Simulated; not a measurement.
Exchange energies: the exact (Fock) value of the Kohn-Sham orbitals and density-functional approximations, as 100 (|E| - |E exact|)/|E exact|, negative where the magnitude is too small. Species: Ra+ [Rn] 7s1; Pt50+ [Ar] 3d10; B+ [He] 2s2; Ti4+ [Ar]. All-electron calculation, non-relativistic Kohn-Sham, PBE, spin-polarised, spherical densities, point nucleus. Program: a radial shooting solver on a logarithmic mesh with Libxc functionals. Every spin shell is full or empty, so the densities are truly spherical. Functionals are evaluated on that one density, not self-consistently.

functional            Ra+     Pt50+        B+      Ti4+
exact (hartree)  -401.218  -233.799  -3.48367  -39.6727
LDA                 -3.69     -5.38    -12.96     -7.29
B88                 +0.02     -0.23     -0.16     -0.02
PBE                 -0.38     -0.74     -0.96     -0.56
PBEsol              -1.77     -2.61     -5.31     -3.26
RPBE                -0.27     -0.46     +0.64     -0.09
OPTX                +1.95     +1.13     +0.02     +0.22
WC                  -0.64     -1.22     -3.04     -1.44
AM05                -3.51     -4.88    -10.19     -6.45
B86b                -0.05     -0.31     -0.10     +0.03
G96                 +0.43     +0.15     -0.16     +0.14
EV93                -0.58     -0.31     +4.73     +0.75
revTPSS             -0.94     -1.17     +0.30     -0.60
Tao-Mo              -0.87     -1.09     +0.66     -0.30
TASK                -1.79     -1.87     -2.47     -2.86

Time and hardware: 4 timed runs behind this took 0.1 to 0.33 s of wall time each, on one thread (processor not recorded).
